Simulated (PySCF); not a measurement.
**Computed vibrations of [No(H2CO)]2+**

[No(H2CO)]2+ (singlet). PySCF 2.14.0, RKS PBE0, No Stuttgart RSC 1997 with ECP60, O def2-SVP, C def2-SVP, H def2-SVP; non-relativistic Hamiltonian with scalar-relativistic core potentials where named; density fitting; no spin-orbit coupling. Central differences of gradients.

```xyz
5

No    0.0000    0.0000   -0.2947
O     0.0000    0.0000    1.9316
C     0.0000    0.0000    3.1627
H     0.9555    0.0000    3.7231
H    -0.9555    0.0000    3.7231
```

Run from Python with OMP_NUM_THREADS=2. Where DIIS fails, smearing, a level shift and second-order steps follow.
It took 88 s on 2 threads of Arm Neoverse V2, with other jobs on the host.

Question: What are the harmonic wavenumbers and infrared intensities?

Answer: Modes are labelled in C2v; negative numbers are unstable modes, those under 60 cm⁻¹ near the noise; a finer grid moves soft modes by up to 10 cm⁻¹.
| cm⁻¹ | km/mol | symmetry |
| --- | --- | --- |
| 164 | 36.4 | b2 |
| 209 | 40.9 | b1 |
| 313 | 17.5 | a1 |
| 1236 | 16.6 | b2 |
| 1252 | 4.4 | b1 |
| 1505 | 82.7 | a1 |
| 1755 | 376.2 | a1 |
| 3050 | 0.1 | a1 |
| 3188 | 5.8 | b2 |

Question: Is this a minimum?

Answer: Yes. Ideal gas at 298.15 K and 1 bar: S = 295.1 J/(mol K), Cp = 57.6 J/(mol K), H − H(0 K) = 14.1 kJ/mol (rigid rotor, harmonic modes, spin degeneracy alone).
